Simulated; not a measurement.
## Molecular dynamics of BrH₃SSi₂

The input (input.yaml):

```yaml
crystal:
  periodic: [false, false, false]
  atoms:
    - { symbol: Br, position_ang: [-2.590594, 0.619758, -0.12689] }
    - { symbol: Si, position_ang: [-0.451158, 0.387265, -0.730693] }
    - { symbol: Si, position_ang: [1.158969, 0.423413, 0.972538] }
    - { symbol: S, position_ang: [0.299129, -1.601582, -0.53669] }
    - { symbol: H, position_ang: [-0.289031, 1.002255, -2.068894] }
    - { symbol: H, position_ang: [0.273377, 0.090777, 2.157004] }
    - { symbol: H, position_ang: [1.660606, -0.989786, 0.287824] }
basis:
  gaussian: { orbitals: def2-SVP }
hamiltonian:
  xc: b3lyp
  dispersion: d4
md:
  timestep: 0.5
  n_steps: 200
  ensemble: nve
  temperature: 300.0
  initial_velocities: maxwell_boltzmann
  seed: 11868
```

Launched with:

```bash
$ dft run input.yaml --threads 2 --pin off --max-ram 3072MiB --backend cpu --events-out ev --progress --plain --runs-dir out
```

It starts at the highest image of a converged band, a first-order saddle point between two minima.

Output, in part (step lines, the closing report, with atoms numbered from 0):

```
md step     0: t =     0.00 fs  T =   300.0 K  F+E_penalty+E_count = -96671.46878268 eV  E_kin = 0.193890 eV  conserved = -96671.27489268 eV  (26 SCF iters)
[... lines left out ...]
Total energy: -96672.36289251 eV, -3552.6438094186 hartree
Atom 0 at    -2.620228     0.676038    -0.091064 Å, force     0.469882    -0.055607    -0.427351 eV/Å
Atom 1 at    -0.483829     0.420049    -0.900274 Å, force     0.521150    -1.028154     2.638976 eV/Å
Atom 2 at     1.103799     0.141113     0.973600 Å, force    -2.401227    -0.657023    -1.551399 eV/Å
Atom 3 at     0.431780    -1.560276    -0.505069 Å, force     0.788353     1.214093     0.908425 eV/Å
Atom 4 at    -0.445207     0.490168    -2.335991 Å, force    -0.017542     0.631912    -0.885660 eV/Å
Atom 5 at     0.412870    -0.221340     2.253604 Å, force     0.088079     0.231518    -0.182162 eV/Å
Atom 6 at     2.254749     1.011356     1.307989 Å, force     0.551305    -0.336739    -0.500829 eV/Å
Dipole moment:     0.427706     0.302106     0.058937 e Å
```

The steps, from the saved trajectory:

| time (fs) | T (K) | potential energy less start (eV) | conserved less start (meV/atom) |
| --- | --- | --- | --- |
| 0 | 300 | 0.000 | 0.00 |
| 3 | 239 | 0.040 | 0.05 |
| 6 | 250 | 0.033 | 0.04 |
| 9 | 284 | 0.010 | 0.02 |
| 12 | 331 | -0.019 | 0.08 |
| 15 | 615 | -0.204 | 0.02 |
| 18 | 944 | -0.416 | 0.04 |
| 21 | 1361 | -0.686 | -0.02 |
| 24 | 1633 | -0.862 | -0.06 |
| 27 | 1683 | -0.894 | -0.01 |
| 30 | 1700 | -0.905 | -0.05 |
| 33 | 1570 | -0.821 | 0.01 |
| 36 | 1479 | -0.762 | 0.00 |
| 39 | 1380 | -0.698 | -0.01 |
| 42 | 1228 | -0.600 | 0.01 |
| 45 | 1092 | -0.512 | -0.01 |
| 48 | 913 | -0.396 | 0.07 |
| 51 | 1062 | -0.492 | 0.06 |
| 54 | 1523 | -0.791 | -0.02 |
| 57 | 1965 | -1.076 | -0.02 |
| 60 | 2295 | -1.290 | -0.09 |
| 63 | 2285 | -1.283 | -0.03 |
| 66 | 2174 | -1.211 | -0.04 |
| 69 | 1904 | -1.037 | -0.03 |
| 72 | 1502 | -0.777 | 0.00 |
| 75 | 1121 | -0.531 | 0.00 |
| 78 | 872 | -0.369 | 0.07 |
| 81 | 1082 | -0.505 | 0.01 |
| 84 | 1446 | -0.741 | -0.02 |
| 87 | 1780 | -0.956 | -0.01 |
| 90 | 2002 | -1.101 | -0.08 |
| 93 | 1870 | -1.014 | 0.01 |
| 96 | 1789 | -0.962 | 0.00 |
| 99 | 1734 | -0.927 | -0.02 |

All steps were run. The conserved energy stayed within 0.091 meV per atom of its start (net change 0.0013 meV per atom), so the integration is sound. The kinetic energy rose, since the run started high on the potential surface and went downhill. A run of 0.1 ps of so small a system gives no equilibrium averages. The orbitals stay closed-shell, which can raise the energy where a bond breaks towards radicals; this wasn't checked here.

Between its relaxed ends the band would form S4–H7 and break Si3–H7. These pairs go: S4–H7 1.71 → 3.64 Å, Si3–H7 1.65 → 1.48 Å. In the last frame they stand as before the step (other bonds may differ from the relaxed reactants and products). It ends as one piece, BrH3SSi2. Pairs count as bonded within 1.25 times the sum of covalent radii (0.12 Å more for H–H).

Last frame:

```xyz
7
Properties=species:S:1:pos:R:3
Br -2.620 0.676 -0.091
Si -0.484 0.420 -0.900
Si 1.104 0.141 0.974
S 0.432 -1.560 -0.505
H -0.445 0.490 -2.336
H 0.413 -0.221 2.254
H 2.255 1.011 1.308
```

Time of the run: 5.3 min on 2 threads of Intel(R) Xeon(R) 6975P-C (Granite Rapids), with other jobs on the host, peak memory 0.25 GiB.
